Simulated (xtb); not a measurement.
xtb input (GFN2-xTB):

```bash
xtb mol.xyz --gfn 2 --sp --chrg 0 --uhf 1
```
mol.xyz:
```
15

C      2.44205183     0.52179049    -0.59620332
C      1.49964173    -0.07061435     0.46673631
C      0.14089565     0.51343107     0.40214243
C     -1.02527076    -0.25215002     0.04792754
O     -0.94619449    -1.45431377    -0.21376889
C     -2.35615197     0.47193234     0.00139444
H      2.52731750     1.60534129    -0.49278681
H      2.07478154     0.30490105    -1.59999263
H      3.44045445     0.09297813    -0.49873292
H      1.42650619    -1.15109698     0.34500935
H      1.92719462     0.12643151     1.45751216
H      0.02114102     1.57478152     0.59773704
H     -2.33219561     1.26930015    -0.74552112
H     -2.57679909     0.93772302     0.96475608
H     -3.14584370    -0.23218651    -0.24981462
```

Output:

```
-----------------------------------------------------------
     |                   =====================                   |
     |                           x T B                           |
     |                   =====================                   |
     |                         S. Grimme                         |
     |          Mulliken Center for Theoretical Chemistry        |
     |                    University of Bonn                     |
      -----------------------------------------------------------

   xtb is free software: you can redistribute it and/or modify it under
   the terms of the GNU Lesser General Public License as published by
   the Free Software Foundation, either version 3 of the License, or
   (at your option) any later version.

   xtb is distributed in the hope that it will be useful,
   but WITHOUT ANY WARRANTY; without even the implied warranty of
   MERCHANTABILITY or FITNESS FOR A PARTICULAR PURPOSE.  See the
   GNU Lesser General Public License for more details.

   Cite this work as:
   * C. Bannwarth, E. Caldeweyher, S. Ehlert, A. Hansen, P. Pracht,
     J. Seibert, S. Spicher, S. Grimme, WIREs Comput. Mol. Sci., 2020, 11,
     e01493. DOI: 10.1002/wcms.1493

   for GFN2-xTB:
   * C. Bannwarth, S. Ehlert and S. Grimme., J. Chem. Theory Comput., 2019,
     15, 1652-1671. DOI: 10.1021/acs.jctc.8b01176
   for GFN1-xTB:
   * S. Grimme, C. Bannwarth, P. Shushkov, J. Chem. Theory Comput., 2017,
     13, 1989-2009. DOI: 10.1021/acs.jctc.7b00118
   for GFN0-xTB:
   * P. Pracht, E. Caldeweyher, S. Ehlert, S. Grimme, ChemRxiv, 2019, preprint.
     DOI: 10.26434/chemrxiv.8326202.v1
   for GFN-FF:
   * S. Spicher and S. Grimme, Angew. Chem. Int. Ed., 2020, 59, 15665-15673.
     DOI: 10.1002/anie.202004239

   for ALPB and GBSA implicit solvation:
   * S. Ehlert, M. Stahn, S. Spicher, S. Grimme, J. Chem. Theory Comput.,
     2021, 17, 4250-4261. DOI: 10.1021/acs.jctc.1c00471

   for ddCOSMO and CPCM-X implicit solvation:
   * M. Stahn, S. Ehlert, S. Grimme, J. Phys. Chem. A,
     2023, XX, XXXX-XXXX. DOI: 10.1021/acs.jpca.3c04382

   for DFT-D4:
   * E. Caldeweyher, C. Bannwarth and S. Grimme, J. Chem. Phys., 2017,
     147, 034112. DOI: 10.1063/1.4993215
   * E. Caldeweyher, S. Ehlert, A. Hansen, H. Neugebauer, S. Spicher,
     C. Bannwarth and S. Grimme, J. Chem. Phys., 2019, 150, 154122.
     DOI: 10.1063/1.5090222
   * E. Caldeweyher, J.-M. Mewes, S. Ehlert and S. Grimme, Phys. Chem. Chem. Phys.
     2020, 22, 8499-8512. DOI: 10.1039/D0CP00502A

   for sTDA-xTB:
   * S. Grimme and C. Bannwarth, J. Chem. Phys., 2016, 145, 054103.
     DOI: 10.1063/1.4959605

   in the mass-spec context:
   * V. Asgeirsson, C. Bauer and S. Grimme, Chem. Sci., 2017, 8, 4879.
[...]
           -------------------------------------------------
          |                Property Printout                |
           -------------------------------------------------

    * Orbital Energies and Occupations

         #    Occupation            Energy/Eh            Energy/eV
      -------------------------------------------------------------
         1        2.0000           -0.6883908             -18.7321
       ...           ...                  ...                  ...
         6        2.0000           -0.5567577             -15.1501
         7        2.0000           -0.5360863             -14.5877
         8        2.0000           -0.5258226             -14.3084
         9        2.0000           -0.5171856             -14.0733
        10        2.0000           -0.5053968             -13.7525
        11        2.0000           -0.4877124             -13.2713
        12        2.0000           -0.4815850             -13.1046
        13        2.0000           -0.4680051             -12.7351
        14        2.0000           -0.4660135             -12.6809
        15        2.0000           -0.4557648             -12.4020
        16        2.0000           -0.4438669             -12.0782
        17        2.0000           -0.3883265             -10.5669
        18        1.0000           -0.3611883              -9.8284 (HOMO)
        19                         -0.2005037              -5.4560 (LUMO)
        20                          0.0652205               1.7747
        21                          0.1087602               2.9595
        22                          0.1216088               3.3091
        23                          0.1518347               4.1316
        24                          0.1615404               4.3957
        25                          0.1648581               4.4860
        26                          0.1737889               4.7290
        27                          0.1991531               5.4192
        28                          0.2060148               5.6059
        29                          0.2146226               5.8402
       ...                                ...                  ...
        33                          0.5850052              15.9188
      -------------------------------------------------------------
                  HL-Gap            0.1606846 Eh            4.3724 eV
             Fermi-level           -0.3278017 Eh           -8.9199 eV

     #   Z          covCN         q      C6AA      α(0)
     1   6 C        3.750    -0.097    22.420     6.753
     2   6 C        3.801    -0.047    21.416     6.589
     3   6 C        2.890    -0.040    29.003     8.830
     4   6 C        2.812     0.216    23.447     7.933
     5   8 O        0.858    -0.392    21.514     6.219
     6   6 C        3.752    -0.133    23.115     6.856
     7   1 H        0.924     0.042     2.429     2.437
     8   1 H        0.924     0.047     2.355     2.400
     9   1 H        0.924     0.048     2.351     2.398
    10   1 H        0.925     0.073     2.051     2.240
    11   1 H        0.924     0.064     2.153     2.294
    12   1 H        0.925     0.048     2.348     2.396
    13   1 H        0.924     0.054     2.275     2.359
    14   1 H        0.924     0.052     2.291     2.367
    15   1 H        0.925     0.066     2.128     2.281

 Mol. C6AA /au·bohr⁶  :       1804.035955
 Mol. C8AA /au·bohr⁸  :      39468.778914
 Mol. α(0) /au        :         64.350884

Wiberg/Mayer (AO) data.
largest (>0.10) Wiberg bond orders for each atom

 ---------------------------------------------------------------------------
     #   Z sym  total        # sym  WBO       # sym  WBO       # sym  WBO
 ---------------------------------------------------------------------------
     1   6 C    3.991 --     7 H    0.988     8 H    0.988     9 H    0.984
                             2 C    0.968
     2   6 C    3.993 --     3 C    1.097    10 H    0.969     1 C    0.968
                            11 H    0.931
     3   6 C    3.597 --     4 C    1.238     2 C    1.097    12 H    0.972
                             5 O    0.173
     4   6 C    3.950 --     5 O    1.679     3 C    1.238     6 C    0.994
     5   8 O    1.985 --     4 C    1.679     3 C    0.173
     6   6 C    3.995 --     4 C    0.994    15 H    0.985    14 H    0.968
                            13 H    0.967
     7   1 H    0.998 --     1 C    0.988
     8   1 H    0.998 --     1 C    0.988
     9   1 H    0.997 --     1 C    0.984
    10   1 H    0.995 --     2 C    0.969
    11   1 H    0.994 --     2 C    0.931
    12   1 H    0.998 --     3 C    0.972
    13   1 H    0.997 --     6 C    0.967
    14   1 H    0.997 --     6 C    0.968
    15   1 H    0.995 --     6 C    0.985
 ---------------------------------------------------------------------------

Topologies differ in total number of bonds
Writing topology from bond orders to xtbtopo.mol

molecular dipole:
                 x           y           z       tot (Debye)
 q only:        0.521       1.078       0.255
   full:        0.496       1.340       0.317       3.720
molecular quadrupole (traceless):
                xx          xy          yy          xz          yz          zz
 q only:        4.334      -3.127      -4.138      -0.222      -0.701      -0.196
Note: The following floating-point exceptions are signalling: IEEE_UNDERFLOW_FLAG IEEE_DENORMAL
normal termination of xtb
  q+dip:        4.622      -3.577      -4.318       0.356      -0.351      -0.304
   full:        4.182      -3.618      -5.013      -0.169      -0.894       0.831

           -------------------------------------------------
          | TOTAL ENERGY              -19.287895121718 Eh   |
          | GRADIENT NORM               0.015367963609 Eh/α |
          | HOMO-LUMO GAP               4.372449183784 eV   |
           -------------------------------------------------

------------------------------------------------------------------------
------------------------------------------------------------------------
 total:
 SCF:
```
